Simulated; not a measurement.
Reactions of CH$_{4}$GeO$_{2}$, SMILES `O=C[O][GeH3]`.

Isolated molecules relaxed with PBE0-D4/def2-TZVP; ΔE leaves out vibrations. CCSD(T)/CBS is the MP2 limit (def2-TZVPP, def2-QZVPP) plus CCSD(T) − MP2 in def2-TZVPP, frozen cores. This one scheme is used for every species. DFT in def2-TZVPP. B3LYP here is the variant with VWN-RPA as its local correlation; programs differ in this. Elements past krypton have def2 core potentials. For Ge, Sn, Te outer-core shells are correlated without core-valence functions, which leaves a few kJ/mol of doubt a bond. Scalar relativity is left out up to krypton. One conformer a species, not always the lowest.

```csv
reaction,r2SCAN-D4 (kJ/mol),PBE-D4 (kJ/mol),CCSD/CBS(def2) (kJ/mol),B3LYP-D4 (kJ/mol)
`O=C[O][GeH3]` + `N=CBO` → `OB/C=[N]/[GeH3]` + `O=CO`,48,43,48,46
`O=C[O][GeH3]` + `N#CB(F)Cl` → `F[B](Cl)[GeH3]` + `N#COC=O`,188,172,199,191
`O=C[O][GeH3]` + `O[SiH](O)F` → `O[SiH](F)[O][GeH3]` + `O=CO`,-5,-4,-7,-8
`O=C[O][GeH3]` + `S[SiH2]Cl` → `Cl[SiH2][S][GeH3]` + `O=CO`,-15,-21,-14,-13
`O=C[O][GeH3]` + `OBF` → `O[B](F)[GeH3]` + `O=CO`,44,34,48,49
`O=C[O][GeH3]` + `OC[TeH]` → `OC[Te][GeH3]` + `O=CO`,-32,-39,-31,-31
`O=C[O][GeH3]` + `[OH][SnH3]` → `O=C[O][SnH3]` + `[OH][GeH3]`,-19,-19,-18,-17
`O=C[O][GeH3]` + `N=C(F)[SiH3]` → `N=[C](F)[GeH3]` + `O=CO[SiH3]`,-34,-30,-39,-35
`O=C[O][GeH3]` + `C=CCO` → `C=CCOC=O` + `[OH][GeH3]`,5,7,5,6
```

Q: Give the CCSD(T)/CBS values in the same order. (An estimate is asked.)

A: Computed: 48, 197, -5, -15, 47, -32, -19, -38, 5 kJ/mol.

Largest T1 diagnostic: 0.017, for `O=C[O][SnH3]`.

Wall-clock times of runs on species here (5 to 12 atoms): PBE-D4/def2-TZVPP single point (23 runs), 0.4 to 3.9 s each; r2SCAN-D4/def2-TZVPP single point (23 runs), 0.75 to 7 s each; PBE0-D4/def2-TZVP relaxation (23 runs), 2.2 to 74 s each; PBE0-D4/def2-TZVP vibrational analysis (21 runs), 11 s to 2.4 min each. They ran on 2 to 4 threads of various AMD EPYC, Arm Neoverse and Intel Xeon processors (where recorded). Some hosts were shared with other jobs. The program was a development build.
